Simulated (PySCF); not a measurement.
Spectrum to structure. Theory: TDDFT CAM-B3LYP/def2-SVPD, vertical, gas phase, core orbitals frozen in the response in PySCF 2.14.0, density-fitted response routines. Geometries: PBE0-D3(BJ)/def2-SVP, one conformer each.

| state | E (eV) | f |
| --- | --- | --- |
| S1 | 5.59 | 0.773 |
| S2 | 5.92 | 0.067 |
| S3 | 6.44 | 0.043 |
| S4 | 6.86 | 0.0004 |
| S5 | 7.14 | 0.0024 |
| S6 | 7.16 | 0.0009 |
| S7 | 7.37 | 0.0020 |
| S8 | 7.49 | 0.022 |
| S9 | 7.56 | 0.014 |
| S10 | 7.78 | 0.0090 |

Orbital energies (eV): HOMO-3 -10.67, HOMO-2 -10.15, HOMO-1 -9.87, HOMO -8.90, LUMO -0.90, LUMO+1 0.95, LUMO+2 1.43.

Question: Which candidate is it? All have the formula C5H8O2S.
A. `CC#CCS(C)(=O)=O`
B. `C=C/C=C/S(C)(=O)=O`
C. `O=S1(=O)C=CCCC1`

Answer: B. Its S1, at 5.59 eV, is the lowest among the candidates; the nearest of the others has S1 at 6.15 eV. S1 is HOMO→LUMO (94%). Löwdin shares by element: HOMO carbon 82% or more (atoms not listed hold the other 18%); LUMO carbon 78% or more (atoms not listed hold the other 22%). At the same level the other candidates give, for their lowest levels:
- `O=S1(=O)C=CCCC1`: 6.29 eV (f 0.000); 6.69 eV (f 0.247); 7.33 eV (f 0.018); 7.43 eV (f 0.010); 7.79 eV (f 0.003); T1 4.20 eV; HOMO -9.41, LUMO 0.16 eV
- `CC#CCS(C)(=O)=O`: 6.15 eV (f 0.000); 6.49 eV (f 0.043); 6.69 eV (f 0.000); 7.03 eV (f 0.002); 7.16 eV (f 0.006); HOMO -9.06, LUMO 0.77 eV

Conformer computed: `[CH2:1]=[CH:2]/[CH:3]=[CH:4]/[S:5]([CH3:6])(=[O:7])=[O:8]`: C1–C2–C3–C4 -179°, C3–C4–S5–C6 115°.
Triplets come from the Tamm–Dancoff approximation.

Run times: 3 timed runs behind this (TDDFT CAM-B3LYP/def2-SVPD; inputs of 16 atoms) took 52 s to 5.2 min of wall time each, on one thread (processor not recorded).
